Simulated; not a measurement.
# A rate constant, worked out

An elementary step of CH7AlN2, closed shell (CH₇AlN₂ ([CH3][NH][AlH][NH2]) → CH₄AlN ([CH3][N][AlH]) + NH₃ (still joined by a long Al–N bond); Al–N, N–H broken or loosened, N–H formed or tightened). The start structure is the reactant molecule, and the electronic barrier above it is 2.487 eV by CCSD(T) at an estimated basis limit (MP2 extrapolated from triple and quadruple zeta, plus CCSD(T) − MP2 in triple zeta). Program: an electronic-structure code. Basis: def2-TZVPP and def2-QZVPP. Cores are frozen in the correlated methods. Extrapolation: Hartree–Fock as exp(−7.88 √X), correlation as X^−2.97. Harmonic wavenumbers at PBE0-D4/def2-TZVP, in cm⁻¹:

Start: 104, 142, 172, 280, 302, 355, 468, 542, 569, 688, 746, 847, 1081, 1143, 1155, 1398, 1460, 1485, 1517, 1568, 1943, 3001, 3043, 3096, 3609, 3615, 3704.

Saddle: 895i, 90, 218, 218, 408, 417, 449, 567, 688, 691, 763, 820, 1130, 1146, 1336, 1445, 1485, 1486, 1500, 1554, 1949, 1966, 2964, 3000, 3010, 3545, 3631.

(1) Work out the transition-state-theory rate constant at 900 K from these numbers alone (harmonic vibrations; rotation, path degeneracy and anharmonicity left out), and the Wigner tunnelling factor. Use 1 cm⁻¹ = 1.2398 × 10⁻⁴ eV and k_B = 8.617 × 10⁻⁵ eV/K.

No T1 diagnostic of these runs exceeds 0.020.

## Answers

(1) Zero-point energies, half the sums: start 38033/2 cm⁻¹ = 2.3577 eV; saddle, real modes only, 36476/2 cm⁻¹ = 2.2612 eV.
Barrier with zero-point energy: 2.487 + 2.2612 − 2.3577 = 2.3905 eV.
k_BT = 0.07756 eV, so the barrier is 30.82 k_BT.
Vibrational partition functions from the zero-point level, ln q = −Σ ln(1 − exp(−hν/k_BT)): start 11.590, saddle 9.654.
k = (k_BT/h) exp(ln q‡ − ln q) exp(−E0/k_BT), with log₁₀(k_BT/h in s⁻¹) = 13.27: log₁₀ k = 13.27 + (-1.936 − 30.82)/2.3026 = -0.96, so k ≈ 1 × 10^(-1) s⁻¹.
Wigner factor: 1 + (hν‡/k_BT)²/24 = 1 + (1.43)²/24 = 1.09. A change of 1 kcal/mol (0.043 eV) in the barrier would change k by a factor of 1.7 at this temperature.

Labels in which every atom is bracketed show which atoms are joined, not bond orders.

For scale, one of the runs: CCSD(T)/def2-TZVPP, 233 basis functions, launched by `dft run in.yaml --threads 4 --pin off --events-out ev --progress --plain --max-ram 9574MiB`. Hardware: 4 CPU threads of an Arm Neoverse V1, shared host. Wall time 63 s; peak host memory 4.1 GiB.
